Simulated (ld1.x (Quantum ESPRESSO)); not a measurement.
## Before and after: TM potential for polonium (Po)

| Property | Result |
| --- | --- |
| Element | Po (Z = 84) |
| Generator | ld1.x (Quantum ESPRESSO) 7.5 |
| Type | norm-conserving Troullier–Martins (Kleinman–Bylander form) |
| Functional | revPBE |
| Relativity | scalar-relativistic |
| Frozen core | [Xe] 4f14 5d10 |
| Valence charge | 6 |
| Reference configuration | 6s2 6p3 (charge +1) |
| Partial waves | 6p (bound): rc 2.45 bohr; 6s (bound): rc 1.55 bohr |
| Local potential | the s channel |
| Core correction | none |

Change: wave 6p (bound): rc 2.45 bohr becomes 6p (bound): rc 1.70 bohr.

Cutoffs: the cutoffs (Ry, on a coarse ladder) from which the occupation-weighted sum of valence levels, in a spherical-Bessel basis at the reference potential, stays within 10 and 1 mRy of its value at 400 Ry; they do not see the model core or the augmentation charge, which bear on the density cutoff. Errors are all-electron minus pseudo energies relative to the spin-unpolarised reference configuration.

Task: How do hardness, ghosts and transferability respond?

Result: The potential gets harder (50 Ry and 100 Ry → 60 Ry and 140 Ry); the bound ghosts move from d to d, p; of the 7 tests that both files solve, the error grows in 5 and shrinks in 0 by more than 15 % and 0.3 meV (median size 16.2 → 37.0 meV). A smaller radius makes the pseudo-wave follow the all-electron one further in, where it bends more sharply, so more plane waves are needed. That the errors move this way runs against the usual rule that smaller radii transfer better.

| quantity | base | changed |
| --- | --- | --- |
| cutoff, loose | 50 Ry | 60 Ry |
| cutoff, tight | 100 Ry | 140 Ry |
| loose cutoff by channel (10 mRy a level) | p 10 Ry, s 35 Ry | p 40 Ry, s 35 Ry |
| bound ghosts | d | p, d |
| error for 6s2 6p4, meV [ΔE -9.15 eV] | +1.5 | +2.1 |
| error for 6s2 6p2, meV [ΔE 16.92 eV] | -16 | -15 |
| error for 6s2 6p1, meV [ΔE 42.32 eV] | -50 | -49 |
| error for 6s0 6p6, meV [ΔE 14.04 eV] | +77 | +254 |
| error for 6s1 6p4, meV [ΔE 12.15 eV] | +12 | +47 |
| error for 6s2 6p0, meV [ΔE 76.77 eV] | -32 | -37 |
| error for 6s2 6p4.3, meV [ΔE -10.52 eV] | +1.5 | +2.4 |

 A true bound ghost makes a file unfit for plane-wave use even where its test errors are small: the radial tests pick states by their node count and pass the ghost by.

Two timed runs behind this took 2 s of wall time each, on one thread (processor not recorded).
